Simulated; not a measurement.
All-electron atom: Er II in [Xe] 4f12 6s1 (the NIST ground configuration).

All-electron calculation, scalar-relativistic Kohn-Sham, SOGGA, spin-polarised, spherical densities, finite nucleus; open shells are filled with parallel spins first (spin-orbit coupling, left out, can overturn this in heavy ions); Fermi nuclear charge, rms radius 5.2516 fm. Program: a radial shooting solver on a logarithmic mesh with Libxc functionals.

Energy parts (eV):
total: -355928.55
kinetic: 385788.04
electron-nucleus: -873171.37
Hartree: 138877.78
exchange-correlation: -7423.01

Orbitals (lengths in bohr, moments of r in powers of bohr):
orbital  occ.  eigenvalue (eV)      <r>
1s up       1        -57345.51  0.02038
1s down     1        -57345.50  0.02038
2s up       1        -9639.801  0.08649
2s down     1        -9639.768  0.08649
2p up       3        -8529.153  0.07673
2p down     3        -8529.127  0.07673
3s up       1        -2164.992   0.2255
3s down     1        -2164.132   0.2254
3p up       3        -1827.022   0.2246
3p down     3        -1826.164   0.2245
3d up       5        -1403.290   0.2038
3d down     5        -1402.630   0.2038
4s up       1        -432.6860   0.5083
4s down     1        -430.9066   0.5083
4p up       3        -321.4912   0.5392
4p down     3        -319.7369   0.5393
4d up       5        -172.4598   0.5838
4d down     5        -170.7326   0.5841
4f up       7         -10.3300   0.8211
4f down     5          -8.7924   0.8336
5s up       1         -58.8328    1.251
5s down     1         -57.9231    1.255
5p up       3         -33.2779    1.492
5p down     3         -32.5328    1.494
6s up       1          -9.3561    3.597
6s down     0          -8.2318    3.570

The highest occupied level is 4f down at -8.792 eV. The electron density at the nucleus is 9.184e+05 e/bohr^3 (large components only). Spin moment in Bohr magnetons: 3. For comparison, the ionisation energy in NIST's Atomic Spectra Database is 11.92 eV (semi-empirical). In exact Kohn-Sham theory the highest level is minus the ionisation energy, but local and semilocal functionals leave it too shallow, through self-interaction and a potential that decays too fast; potentials with the right tail come closer.

The run behind this took 0.28 s (wall time) on one thread (processor not recorded).
